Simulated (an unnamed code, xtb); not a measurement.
Final energies of [SbCl4]+ (drawn as [Cl][Sb+]([Cl])([Cl])[Cl]), multiplicity 1 in kcal/mol relative to the start "all coordinates scaled by 0.88", each level at its own relaxed geometry (xtb for GFN2-xTB, else the unnamed code in def2-TZVP with def2 ECPs; the unnamed code runs restricted). A star marks a level that ends at another structure (bonds, symmetry or shape) than B3LYP (VWN5). A few starts can't show that the lowest structure is among them.

The structure taken as zero, at B3LYP (VWN5)/def2-TZVP with def2 ECPs:

```xyz
5

Sb     0.0000     0.0000     0.0000
Cl     1.8185    -0.6172    -1.1966
Cl     0.6222     0.4889     2.1198
Cl    -0.9435     1.8245    -0.9489
Cl    -1.4972    -1.6962     0.0256
```
Charge +1, spin multiplicity 1.

Some of these ends are very flat (a mode under 20 cm⁻¹), so their symmetry is not resolved and earns no star.

| start | ends at B3LYP (VWN5) as | GFN2-xTB | PBE | B3LYP (VWN5) |
|---|---|---|---|---|
| all coordinates scaled by 0.88 | same bonds (Td) | 0.0 | 0.0 | 0.0 |
| positions of Sb1 and Cl3 exchanged | lost Sb–Cl; formed Cl–Cl (bonds: 1 Cl–Cl, 3 Cl–Sb) (C1) | 11.0* | 21.5 | 21.6 |

* positions of Sb1 and Cl3 exchanged, GFN2-xTB: lost Sb–Cl; formed Cl–Cl (bonds: 1 Cl–Cl, 3 Cl–Sb) (Cs); against B3LYP (VWN5): Cl–Sb 2.31/2.77 against 2.30/2.83 Å; sorted bond angles differing by up to 12°; Cl–Cl–Sb–Cl torsions 130/132° against 77/178°.
